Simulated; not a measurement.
Reactions of CH₅ClSi (`C[SiH2]Cl`).

Isolated molecules relaxed with PBE0-D4/def2-TZVP; ΔE leaves out vibrations. CBS: MP2 limit from def2 TZ/QZ plus the TZ coupled-cluster correction, frozen cores. This one scheme is used for every species. Elements past krypton have def2 core potentials. For Se, Te outer-core shells are correlated without core-valence functions, which leaves a few kJ/mol of doubt a bond. Scalar relativity is left out up to krypton. Each species was taken in one conformer, which may not be the lowest.

(1) Order these by ΔE at CCSD(T)/CBS, lowest first. (Best estimate.)
A. `C[SiH2]Cl` + `BN[SiH](C)C` → `BN([SiH2]C)[SiH](C)C` + HCl
B. `C[SiH2]Cl` + `[SiH3]S` → `[SiH3]S[SiH2]Cl` + CH₄
C. `C[SiH2]Cl` + `BNC=C` → `BN[SiH](C)Cl` + ethylene
D. `C[SiH2]Cl` + `O=C[SiH](O)O` → `CO[SiH](O)C=O` + `[SiH3]Cl`
E. `C[SiH2]Cl` + `[SiH3][Al]([SiH3])[SiH3]` → `[SiH3][SiH2]Cl` + `[CH3][Al]([SiH3])[SiH3]`
F. `C[SiH2]Cl` + `CC[Se]C` → `CC[Se][SiH2]C` + `CCl`
G. `C[SiH2]Cl` + CH₃OH → `CO[SiH2]C` + HCl
H. `C[SiH2]Cl` + `[SiH3][TeH]` → `C[SiH2][Te][SiH3]` + HCl

Largest T1 diagnostic: 0.014, for `O=C[SiH](O)O`.

Results:

(1) C (-93.1 kJ/mol), B (-69.1 kJ/mol), G (+8.6 kJ/mol), E (+18.2 kJ/mol), H (+29.7 kJ/mol), A (+50.9 kJ/mol), F (+61.2 kJ/mol), D (+106.7 kJ/mol).

Wall-clock times of runs on species here: PBE0-D4/def2-TZVP vibrational analysis (18 runs), 1.5 s to 3.4 min each. They ran on 2 to 4 threads of various AMD EPYC and Arm Neoverse processors (where recorded), plus one NVIDIA H100 GPU for one of the runs. Some shared hosts and GPUs; development build.
